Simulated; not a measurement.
Family: cubic cages (RGeO1.5)8. All species are isolated molecules in the gas phase. Each species was relaxed from one start; no search for lower structures was made at this level. Multiplicities of some members were assumed. All members: neutral, multiplicity 1. Level: PBE0-D3(BJ)/def2-SVP // PBE-D3(BJ)/def2-SVP, beside PBE-D3(BJ)/def2-SVP at the same geometries.  The removal energy is E(N − 1 electrons) − E(N electrons) at the parent's geometry.

| species | vertical ionisation energy (Delta-SCF), PBE (eV) | vertical ionisation energy (Delta-SCF), PBE0-D3(BJ) (eV) |
|---|---|---|
| (NH2GeO1.5)8 cube | 7.56 | 8.74 |
| (C2H5GeO1.5)8 cube | 7.96 | 9.02 |
| (CH3GeO1.5)8 cube | 8.13 | 9.29 |
| (SiH3GeO1.5)8 cube | 8.16 | 9.01 |
| (HGeO1.5)8 cube | 8.88 | withheld |
| (OHGeO1.5)8 cube | 9.16 | 10.56 |
| (FGeO1.5)8 cube | 10.69 | 12.10 |

Question: Fit y = a + b·x, y being the vertical ionisation energy (Delta-SCF) at the first level, to the 6 complete rows by least squares, with x = the PBE value in eV. Give a, b and the rms residual, and predict the withheld value.

Answer: Means of the 6 rows: x̄ = 8.61, ȳ = 9.7867 eV. Σ(x − x̄)² = 6.5868 and Σ(x − x̄)(y − ȳ) = 7.4223, so b = 1.127 and a = ȳ − b·x̄ = 0.083 eV. The rms residual is 0.141 eV. At x = 8.88 the line gives 10.09 eV. The run for (HGeO1.5)8 cube gave 10.06 eV, so the line is off by 0.03 eV, within twice the rms residual.

Codes: unnamed code.
